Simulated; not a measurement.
CaF, charge +1, singlet, at a GFN2-xTB geometry of the parent state (such geometries of metal compounds can be far from the true shape) (a state made from the parent by changing its charge); the program with B3LYP/def2-SVP.

The input:
Input:
```yaml
crystal:
  periodic: [false, false, false]
  atoms:
    - {symbol: Ca, position_ang: [-0.00000000, -0.00000000, -0.57526226]}
    - {symbol: F, position_ang: [0.00000000, 0.00000000, 1.27836059]}
basis:
  gaussian:
    orbitals: def2-SVP
hamiltonian:
  xc: b3lyp
total_charge: 1
```

Problem. What does the program print? Leave out banner, timings and long lists.

Solution. 
```
Functional definition: B3LYP
405 factors; integrals over basis functions are off by at most 6.5e-4 eV
mean field evaluation 1: about -21126.1177 eV, gradient 1.1e2 eV
mean field evaluation 2: about -20786.5856 eV, gradient 2.1e2 eV
mean field evaluation 4: about -21143.7206 eV, gradient 4.0e1 eV
mean field evaluation 8: about -21146.5139 eV, gradient 9.0e-2 eV
mean field evaluation 16: about -21146.5237 eV, gradient 4.1e-6 eV
mean field -21146.52372541 eV, -777.1204132804 hartree, gradient 4.1e-6 eV, S^2 0.000000; 0 other end points of the search recorded, 0 dependent functions left out
reference -21146.52402527 eV, -777.1204242997 hartree; 14, 14 occupied and 24, 24 virtual orbitals, 405 factors
Total energy: -21146.52402527 eV, -777.1204242997 hartree
```
